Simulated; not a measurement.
The gradient vanishes at this geometry of [B5]−.

```xyz
5

B      1.1688     0.0000    -0.2188
B      0.0000     1.1688    -0.2188
B     -1.1688     0.0000    -0.2188
B      0.0000    -1.1688    -0.2188
B      0.0000     0.0000     0.8751
```
Charge -1, spin multiplicity 1.

Is this stationary point a minimum or a saddle point for B3LYP (VWN5)-D3(BJ)/def2-TZVPD, restricted as run? Give the evidence from the Hessian.

First-order saddle, 294i cm⁻¹. Vibrational wavenumbers (cm⁻¹): 294i, 588, 602, 602, 715, 754, 754, 868, 1174. The lowest imaginary mode moves mainly B1, B2, B3, B4. Stepping along it and relaxing lowers the energy by 3.59 kcal/mol: the network is kept, and the end is three-dimensional, 8 bonds (4 B with 3 neighbours, 1 B with 4 neighbours) (that point against this one: the two shortest B–B lengths 1.52/1.65 against 1.60/1.65 Å, while the bonds from B5 to B2 and B4 lengthen markedly; sorted bond angles differing by up to 15°; B–B–B–B torsions 29/41° against 0/53°), and the point group is then C2v (first-order saddle, 472i cm⁻¹). Further pushes lead 6.71 kcal/mol lower still, to a minimum (three-dimensional, 7 bonds (1 B with 2 neighbours, 4 B with 3 neighbours) B1=[B-]2B3B1B32; C2v). The finite-difference Hessian keeps the D3 coordination weights fixed. Another start of this set ends 71.2 kcal/mol lower than the final point (planar, 7 bonds (2 B with 2 neighbours, 2 B with 3 neighbours, 1 B with 4 neighbours); C2v). The multiplicity was held at 1; other spin states were not compared, and one may lie lower.
